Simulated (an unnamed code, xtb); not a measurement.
# Two isomers of C4H6Be

Structure I is `[BeH][C](=C)C=C`, a singlet and structure II is `[Be]1[CH]=CC[CH2]1`, a singlet. Both are isolated molecules in the gas phase, relaxed with B3LYP-D3(BJ)/6-311G**; the shapes shown needn't be the lowest conformers.

I (Å):

| atom | x (Å) | y (Å) | z (Å) |
| --- | --- | --- | --- |
| C | 2.1586 | 0.3146 | -2.6511 |
| C | 2.8253 | 1.2381 | -3.3765 |
| C | 2.7278 | -0.1364 | -1.3755 |
| C | 2.1697 | -1.0423 | -0.5664 |
| Be | 0.7142 | -0.2357 | -3.2968 |
| H | -0.4196 | -0.6297 | -3.8616 |
| H | 2.4572 | 1.6126 | -4.3282 |
| H | 3.7748 | 1.6628 | -3.0483 |
| H | 3.6780 | 0.3110 | -1.0799 |
| H | 1.2248 | -1.5215 | -0.8080 |
| H | 2.6347 | -1.3389 | 0.3661 |

II (Å):

```xyz
11

C     0.7872   -0.6497   -2.3409
C     1.2210    0.2151   -1.3967
C     2.4738    1.0794   -1.5996
C     3.1669    0.8456   -2.9903
Be    1.9972   -0.2828   -3.3764
H    -0.0992   -1.2455   -2.1692
H     0.7124    0.3525   -0.4385
H     3.1684    0.8669   -0.7786
H     2.1834    2.1299   -1.4818
H     3.2007    1.7670   -3.5736
H     4.1930    0.4965   -2.8654
```

Runs give these differences E(II) − E(I): GFN2-xTB +40.6 kJ/mol; HF/STO-3G −121.4 kJ/mol (at GFN2-xTB geometries); r2SCAN-D4/def2-SVP −43.1 kJ/mol (at GFN2-xTB geometries).

Problem. Estimate which is lower in electronic energy at CCSD(T)/def2-SVP + ΔMP2/def2-TZVPP, and by roughly how much.

Solution. The CCSD(T)/def2-SVP + ΔMP2/def2-TZVPP calculation puts structure II lower, by 30.8 kJ/mol.

How the difference moves with the method:

| level | geometry | E(II) − E(I) (kJ/mol) | departure from the last row (kJ/mol) | job, with rough time for the two |
| --- | --- | --- | --- | --- |
| GFN2-xTB | GFN2-xTB | +40.6 | +71.4 | optimisation |
| HF/STO-3G | GFN2-xTB | −121.4 | −90.6 | single point, 0.2 s |
| r2SCAN-D4/def2-SVP | GFN2-xTB | −43.1 | −12.3 | single point, 1.6 s |
| B3LYP-D3(BJ)/6-311G** | B3LYP-D3(BJ)/6-311G** | −28.7 | +2.0 | optimisation, 16 s |
| HF/def2-SVP | B3LYP-D3(BJ)/6-311G** | +1.1 | +31.9 | part of the CCSD(T) run |
| MP2/def2-SVP | B3LYP-D3(BJ)/6-311G** | −25.3 | +5.5 | part of the CCSD(T) run |
| CCSD(T)/def2-SVP | B3LYP-D3(BJ)/6-311G** | −13.1 | +17.6 | single point |
| CCSD(T)/def2-SVP + ΔMP2/def2-TZVPP | B3LYP-D3(BJ)/6-311G** | −30.8 |  | single point, 12 s |

As drawn, II has 1 C–Be, 1 C–C, 1 C–H in place of 1 C=C, 1 Be–H. Structure I has no ring, II a 5-membered ring.

GFN2-xTB puts the two in the other order. HF/def2-SVP finds them nearly level. The largest departure from CCSD(T)/def2-SVP + ΔMP2/def2-TZVPP is that of HF/STO-3G, 90.6 kJ/mol. The last row adds to CCSD(T) the change of the MP2 difference between the two basis sets, here −17.6 kJ/mol, a large step that makes the value less sure.

With harmonic frequencies from B3LYP-D3(BJ)/6-311G** (ideal gas, rigid rotor, one conformer each, 298.15 K, 1 atm): the zero-point term adds +13.5 kJ/mol; ΔH is −20.3 and ΔG −13.5 kJ/mol.

The correlated steps freeze 4 core orbitals; the last core shell of Be is correlated, in a basis made for valence electrons. Codes used: unnamed code, xtb 6.7.1; the last row on 2 threads of Intel(R) Xeon(R) 6975P-C (Granite Rapids) on a shared host.
